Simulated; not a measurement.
The numbers below are computed, except where a source is named.
Eu+, configuration [Xe] 4f(5/2: 6, 7/2: 0) 5d(3/2: 1, 5/2: 0) 6s1 (not the ground configuration). Level of theory: Dirac Kohn-Sham, PBE, spin-unpolarised, spherical densities, finite nucleus; Fermi nuclear charge, rms radius 5.1115 fm (a radial shooting solver on a logarithmic mesh with Libxc functionals).

Normalised radial functions P(r) = r R(r) (large component), r in bohr:

r,5p1/2,5p3/2,5d5/2
0.002716,0.0095,0.0039,0.0000
0.003162,0.0116,0.0052,0.0000
0.003681,0.0143,0.0068,0.0001
0.004285,0.0176,0.0090,0.0001
0.004989,0.0217,0.0118,0.0001
0.005808,0.0267,0.0155,0.0002
0.006761,0.0330,0.0202,0.0003
0.007871,0.0408,0.0262,0.0005
0.009163,0.0502,0.0337,0.0008
0.01067,0.0616,0.0432,0.0012
0.01242,0.0753,0.0548,0.0017
0.01446,0.0913,0.0689,0.0026
0.01683,0.1097,0.0857,0.0039
0.01959,0.1303,0.1051,0.0058
0.02281,0.1525,0.1268,0.0086
0.02655,0.1752,0.1499,0.0125
0.03116,0.1975,0.1744,0.0183
0.03628,0.2144,0.1951,0.0259
0.04223,0.2235,0.2103,0.0362
0.04916,0.2204,0.2156,0.0495
0.05724,0.2006,0.2063,0.0664
0.06663,0.1600,0.1777,0.0867
0.07757,0.0962,0.1264,0.1100
0.0903,0.0109,0.0519,0.1346
0.1051,-0.0895,-0.0415,0.1579
0.1224,-0.1917,-0.1431,0.1757
0.1425,-0.2766,-0.2360,0.1828
0.1659,-0.3213,-0.2979,0.1733
0.1931,-0.3047,-0.3063,0.1421
0.2248,-0.2150,-0.2454,0.0867
0.2617,-0.0577,-0.1139,0.0092
0.3047,0.1401,0.0687,-0.0824
0.3575,0.3401,0.2714,-0.1782
0.4162,0.4638,0.4178,-0.2492
0.4845,0.4736,0.4669,-0.2816
0.5641,0.3482,0.3885,-0.2620
0.6567,0.1040,0.1869,-0.1865
0.7645,-0.2089,-0.0990,-0.0626
0.89,-0.5226,-0.4080,0.0932
1.036,-0.7725,-0.6756,0.2596
1.206,-0.9146,-0.8519,0.4149
1.404,-0.9339,-0.9124,0.5404
1.635,-0.8453,-0.8613,0.6229
1.903,-0.6856,-0.7279,0.6573
2.215,-0.5003,-0.5541,0.6461
2.579,-0.3281,-0.3802,0.5977
3.002,-0.1923,-0.2343,0.5226
3.495,-0.0998,-0.1286,0.4316
4.102,-0.0431,-0.0593,0.3289
4.775,-0.0164,-0.0243,0.2347
5.559,-0.0052,-0.0084,0.1535
6.472,-0.0013,-0.0024,0.0908
7.534,-0.0003,-0.0005,0.0475
8.771,0.0000,-0.0001,0.0215
10.21,0.0000,0.0000,0.0082
11.89,0.0000,0.0000,0.0026

5p1/2: eigenvalue -35.623 eV, 3 radial nodes at r = 0.0919, 0.274, 0.692 bohr, <r> = 1.53 bohr, 90 % of the charge inside 2.23 bohr. 5p3/2: eigenvalue -31.575 eV, 3 radial nodes at r = 0.0986, 0.289, 0.728 bohr, <r> = 1.62 bohr, 90 % of the charge inside 2.37 bohr. 5d5/2 (empty): eigenvalue -8.282 eV, 2 radial nodes at r = 0.266, 0.815 bohr, <r> = 2.61 bohr, 90 % of the charge inside 4.13 bohr.

Run time: the calculation behind this needed 0.2 s on one thread (processor not recorded).
